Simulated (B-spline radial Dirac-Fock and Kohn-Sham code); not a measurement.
## EELS cross sections of the Ir N2 edge

System: the free iridium atom, configuration [Xe] 4f14 5d7 6s2. Model: the first Born approximation with generalised oscillator strengths from a Dirac-Hartree-Slater potential (longitudinal and transverse terms; continuum final states only, so no white lines or fine structure). Program: a radial finite-basis atomic code. The edge is taken at 577.8 eV (tabulated value).

Edge shape dσ/dE in barn per eV:

```csv
E − edge (eV),"60 kV, 5 mrad","60 kV, 10 mrad","80 kV, 10 mrad"
1,0.580,1.38,1.42
3,0.586,1.40,1.43
6,0.591,1.40,1.44
10,0.594,1.41,1.45
15,0.594,1.41,1.45
20,0.589,1.40,1.44
30,0.571,1.37,1.41
40,0.548,1.32,1.37
50,0.524,1.27,1.32
65,0.490,1.21,1.25
80,0.461,1.15,1.20
100,0.427,1.08,1.13
125,0.388,0.995,1.05
150,0.353,0.921,0.978
200,0.293,0.789,0.848
250,0.244,0.677,0.736
300,0.205,0.582,0.639
```

For the first setting the maximum lies 10 eV above the edge. The intensity 300 eV above the edge is 34 % of the maximum.

Values without a named source are computed, but for edge energies of neutral atoms, which are taken from tables.
